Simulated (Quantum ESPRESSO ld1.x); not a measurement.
The aim is the plutonium ion Pu+ in [Rn] 5f6 7s1. What will ld1.x (Quantum ESPRESSO 7.5) do with this input?

```
 &input
    zed=94.0,
    iswitch=1,
    rel=1,
    lsd=1,
    dft='PBE',
    config='[Rn] 5f6 7s1',
    prefix='ld1',
    max_out_wfc=37,
    file_charge='ld1.rho',
 /
```

Answer. Silently wrong. The run ends normally, but in this build (ld1.x 7.5) Etot and Exc of a spin-polarised run lack the gradient corrections of exchange and correlation and come out near their LSDA values (nitrogen, PBE: -54.132 hartree against -54.536 from two other codes). The eigenvalues and orbitals are those of the GGA; the energies must not be used.

Output (excerpt):

```
     Program LD1 v.7.5 starts

     --------------------------- All-electron run ----------------------------

     scalar relativistic calculation

     atomic number is 94.00
     dft =PBE   lsd =1 sic =0 latt =0  beta=0.20 tr2=1.0E-14
     Exchange-correlation= PBE
                           (   1   4   3   4   0   0   0)
     mesh =2145 r(mesh) = 100.35413 a.u. xmin = -8.00 dx = 0.00800
     1 Ry =  13.60569312 eV, c = 137.03599908

     n l     nl                  e(Ry)          e(Ha)          e(eV)
     1 0     1S 1( 1.00)     -8997.4059     -4498.7030   -122415.9440
     2 0     2S 1( 1.00)     -1696.3973      -848.1986    -23080.6608
     2 1     2P 1( 3.00)     -1397.1794      -698.5897    -19009.5944
     3 0     3S 1( 1.00)      -431.5038      -215.7519     -5870.9082
     3 1     3P 1( 3.00)      -348.9429      -174.4715     -4747.6103
     4 0     4S 1( 1.00)      -111.5565       -55.7782     -1517.8035
     4 1     4P 1( 3.00)       -84.6300       -42.3150     -1151.4496
     3 2     3D 1( 5.00)      -280.0272      -140.0136     -3809.9636
     5 0     5S 1( 1.00)       -25.2613       -12.6306      -343.6972
     5 1     5P 1( 3.00)       -16.8793        -8.4396      -229.6545
     4 2     4D 1( 5.00)       -58.4617       -29.2308      -795.4119
     6 0     6S 1( 1.00)        -4.1381        -2.0691       -56.3022
     5 2     5D 1( 5.00)        -8.3021        -4.1511      -112.9560
     4 3     4F 1( 7.00)       -31.0280       -15.5140      -422.1576
     6 1     6P 1( 3.00)        -2.1649        -1.0825       -29.4554
     5 3     5F 1( 6.00)        -0.6727        -0.3364        -9.1528
     7 0     7S 1( 1.00)        -0.6881        -0.3441        -9.3624
     1 0     1S 2( 1.00)     -8997.4056     -4498.7028   -122415.9388
     2 0     2S 2( 1.00)     -1696.3962      -848.1981    -23080.6460
     2 1     2P 2( 3.00)     -1397.1784      -698.5892    -19009.5801
     3 0     3S 2( 1.00)      -431.4621      -215.7310     -5870.3409
     3 1     3P 2( 3.00)      -348.8992      -174.4496     -4747.0156
     4 0     4S 2( 1.00)      -111.5291       -55.7646     -1517.4312
     4 1     4P 2( 3.00)       -84.6074       -42.3037     -1151.1421
     3 2     3D 2( 5.00)      -279.9932      -139.9966     -3809.5010
     5 0     5S 2( 1.00)       -25.1259       -12.5629      -341.8548
     5 1     5P 2( 3.00)       -16.6980        -8.3490      -227.1876
     4 2     4D 2( 5.00)       -58.4368       -29.2184      -795.0737
     6 0     6S 2( 1.00)        -3.8948        -1.9474       -52.9912
     5 2     5D 2( 5.00)        -8.0742        -4.0371      -109.8545
     4 3     4F 2( 7.00)       -30.9880       -15.4940      -421.6129
     6 1     6P 2( 3.00)        -1.9706        -0.9853       -26.8110
     5 3     5F 2( 0.00)        -0.4365        -0.2182        -5.9389
     7 0     7S 2( 0.00)        -0.5806        -0.2903        -7.8997

     final scf error:  8.8E-15 reached in  38 iterations

     Etot =  -59113.269697 Ry,  -29556.634848 Ha, -804277.006988 eV
     Total magnetization:    7.00 Bohr mag.

     Ekin =   70328.375537 Ry,   35164.187769 Ha,  956866.295398 eV
     Encl = -150399.372309 Ry,  -75199.686155 Ha,-2046287.705528 eV
     Eh   =   21910.890432 Ry,   10955.445216 Ha,  298112.851273 eV
     Exc  =    -953.163357 Ry,    -476.581678 Ha,  -12968.448130 eV
```

Run on one thread of a shared host, so times are rough (Intel(R) Xeon(R) Processor @ 2.60GHz): 1.1 s of CPU time, 1.1 s wall, 38 iterations on 2145 mesh points.
